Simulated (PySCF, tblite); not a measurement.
Rigid-rotor lines calculated for a species of formula C4H8Si (commonest isotopes; CAM-B3LYP/def2-SVPD in PySCF (dipole) on a GFN2-xTB geometry, gas phase), labelled J(Ka,Kc):

```json
{"transition": "2(1,2) ← 1(1,1)", "MHz": "8197.2"}
{"transition": "1(0,1) ← 0(0,0)", "MHz": "4382.7"}
{"transition": "2(1,1) ← 1(1,0)", "MHz": "9333.7"}
{"transition": "2(0,2) ← 1(0,1)", "MHz": "8701.6"}
{"transition": "1(1,1) ← 0(0,0)", "MHz": "7875.9"}
```

(1) Find the rotational constants.

(2) What moments of inertia, asymmetry and inertial defect follow?

(3) Which dipole components do these lines need?

(4) Predict further lines from these constants: 3(2,2) ← 3(1,2); 4(0,4) ← 3(1,3); 3(3,0) ← 2(2,1); 3(1,2) ← 2(0,2); 2(2,1) ← 2(1,1); 4(1,3) ← 4(0,4); 4(3,1) ← 4(2,2); 3(2,2) ← 2(2,1); 4(3,2) ← 3(3,1); 4(4,1) ← 4(3,1); 4(3,2) ← 4(2,2); 4(1,4) ← 3(1,3); 4(3,1) ← 3(3,0); 4(1,4) ← 3(0,3); 4(2,2) ← 4(2,3); 3(0,3) ← 2(1,2); 3(2,2) ← 2(1,1).

(5) Which structure gave them?

## Answers

(1) 1(0,1) ← 0(0,0) is B + C, 2(1,1) ← 1(1,0) is 3B + C and 2(1,2) ← 1(1,1) is B + 3C, so B − C is half the difference of the last two, 568.2 MHz. 1(1,1) ← 0(0,0) is A + C. A = 5968.7, B = 2475.5, C = 1907.2 MHz.

(2) I = 505379 MHz·u·Å² over each constant: Ia = 84.67, Ib = 204.15, Ic = 264.98 u·Å²; κ = (2B − A − C)/(A − C) = -0.720 (asymmetric top); Δ = Ic − Ia − Ib = -23.85 u·Å².

(3) μa and μb (a-type: ΔKa even, ΔKc odd; b-type: both odd). The calculation gives |μa| = 0.43 D, |μb| = 0.40 D, |μc| = 0.21 D.

(4) 
```tsv
transition	MHz	type	branch
4(2,2) ← 4(2,3)	909	a	Q
4(1,3) ← 4(0,4)	7343	b	Q
3(2,2) ← 3(1,2)	9670	c	Q
3(0,3) ← 2(1,2)	9909	b	R
2(2,1) ← 2(1,1)	10480	c	Q
3(2,2) ← 2(2,1)	13148	a	R
4(0,4) ← 3(1,3)	14587	b	R
4(1,4) ← 3(1,3)	16279	a	R
4(3,2) ← 3(3,1)	17646	a	R
4(3,1) ← 3(3,0)	17673	a	R
4(3,2) ← 4(2,2)	18181	c	Q
4(3,1) ← 4(2,2)	18212	b	Q
4(1,4) ← 3(0,3)	18628	b	R
3(1,2) ← 2(0,2)	18652	c	R
3(2,2) ← 2(1,1)	23628	b	R
4(4,1) ← 4(3,1)	26307	c	Q
3(3,0) ← 2(2,1)	32077	b	R
```

(5) `[SiH2](C#C)CC`, point group C1. Three constants can't fix a structure by themselves; this is the one that was computed:
```xyz
13
C4H8Si angstrom
C      2.513    1.404   -0.336
C      1.808    0.431   -0.372
Si     0.701   -1.053   -0.417
C     -0.844   -0.664    0.629
C     -1.607    0.558    0.131
H      3.135    2.253   -0.305
H      1.424   -2.196    0.155
H      0.326   -1.305   -1.814
H     -0.553   -0.502    1.669
H     -1.513   -1.528    0.630
H     -2.482    0.752    0.750
H     -1.943    0.411   -0.893
H     -0.970    1.440    0.155
```

The values belong to one conformer (point group C1) with, in the numbering `[CH:1]#[C:2][SiH2:3][CH2:4][CH3:5]`, C2–Si3–C4–C5 59°. Its GFN2-xTB frequencies are all real (lowest 56 cm⁻¹). Constants of a rigid frame at the computed geometry: no zero-point averaging, no centrifugal distortion. A rigid rotor knows nothing of internal rotation, which can split or shift real lines.

Wall-clock times with 13 atoms in the input: TDDFT CAM-B3LYP/def2-SVPD in PySCF, 18 s, on one thread of Arm Neoverse V2. The times give a sense of scale. The hosts were shared, so the times are rough.
